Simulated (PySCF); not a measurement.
C4H13AlO.
Z-matrix (Å and degrees, GFN2-xTB geometry), rows numbered from 1:
```
C 
C   1  1.5226
C   2  1.5277  1  111.08
O   3  1.4176  2  113.02  1   -63.83
C   4  1.4090  3  115.75  2   -77.53
Al  4  1.8801  3  129.62  2    94.03
H   1  1.0868  2  110.66  3   174.08
H   1  1.0869  2  110.31  3   -65.66
H   1  1.0911  2  110.33  3    53.62
H   2  1.0914  1  110.21  3   119.57
H   2  1.0918  1  110.05  3  -121.91
H   3  1.0929  2  109.37  1    52.41
H   3  1.0974  2  111.11  1   173.16
H   5  1.0917  4  111.71  3    61.20
H   5  1.0908  4  105.75  3   179.89
H   5  1.0939  4  110.66  3   -61.53
H   6  1.5727  4   97.32  3     8.44
H   6  1.5830  4   99.13  3  -112.78
H   6  1.5779  4   98.12  3   129.37
```

The closed-shell SCF was solved with PySCF and density fitting under several settings on one GFN2-xTB geometry (grid level 2 and gas phase unless stated).

| settings | basis functions | SCF cycles | E (Eh) | HOMO (eV) | LUMO (eV) | dipole (D) |
| --- | --- | --- | --- | --- | --- | --- |
| PBE0/pcSseg-1 | 174 | 12 | -477.4429 | -7.20 | 0.57 | 5.34 |
| PBE0/def2-SVPD | 231 | 12 | -477.2476 | -7.18 | 0.23 | 5.23 |
| PBE0/MINI, grid level 3 | 47 | 11 | -474.2285 | -8.48 | 0.02 | 5.64 |
| BHandHLYP/6-31G | 84 | 11 | -477.6236 | -8.32 | 1.61 | 5.48 |
| PBE0/pcseg-1, grid level 3, start guess huckel | 153 | 13 | -477.4188 | -7.19 | 0.52 | 5.33 |
| PBE0/STO-3G, damping 0.2 at the start, DIIS from the seventh cycle | 47 | 10 | -471.6820 | -4.17 | 6.21 | 4.90 |
| OLYP/pcSseg-0, IEF-PCM chloroform, energy threshold 1e-08 Eh | 84 | 9 | -476.9515 | -6.23 | 0.23 | 6.49 |

Problem. Estimate the row for these settings: PBE/STO-3G, fitting basis def2-qzvpp-jkfit.

Solution. 
| settings | basis functions | SCF cycles | E (Eh) | HOMO (eV) | LUMO (eV) | dipole (D) |
| --- | --- | --- | --- | --- | --- | --- |
| PBE/STO-3G, fitting basis def2-qzvpp-jkfit | 47 | 9 | -471.5715 | -2.75 | 4.58 | 4.85 |

Problem. Over all rows, what range does the HOMO–LUMO gap span?

Solution. From 6.46 eV (OLYP/pcSseg-0, IEF-PCM chloroform, energy threshold 1e-08 Eh) to 10.38 eV (PBE0/STO-3G, damping 0.2 at the start, DIIS from the seventh cycle). The functional of the narrowest has no exact exchange, that of the widest 25 % exact exchange.

Problem. And the dipole moment?

Solution. From 4.85 D (PBE/STO-3G, fitting basis def2-qzvpp-jkfit) to 6.49 D (OLYP/pcSseg-0, IEF-PCM chloroform, energy threshold 1e-08 Eh); the largest is 1.34 times the smallest, and the median is 5.33 D.

Problem. Compare two rows with the functional PBE0: PBE0/pcseg-1, grid level 3, start guess huckel and PBE0/STO-3G, damping 0.2 at the start, DIIS from the seventh cycle. Which energy is lower, and by how much?

Solution. PBE0/pcseg-1, grid level 3, start guess huckel (153 functions) lies 5.7368 Eh or 3600 kcal/mol below PBE0/STO-3G, damping 0.2 at the start, DIIS from the seventh cycle (47 functions).

Cycle counts include a coarse-grid stage where the run had one. Geometry: GFN2-xTB, one conformer.

Run times: 8 timed runs behind this (inputs of 19 atoms) needed 4.7 to 37 s of wall time each (median 11 s), on one thread of Arm Neoverse V2. Among them: PBE0/STO-3G NMR shielding, 4.7 s; PBE0/MINI indirect spin-spin coupling, 6 s; OLYP/pcSseg-0 NMR shielding, 9.6 s; BHandHLYP/6-31G indirect spin-spin coupling, 12 s; PBE0/pcseg-1 indirect spin-spin coupling, 37 s; TDDFT PBE0/def2-SVPD, 37 s. Each time covers all that its run computed. The hosts were shared with other jobs, which can slow a run.
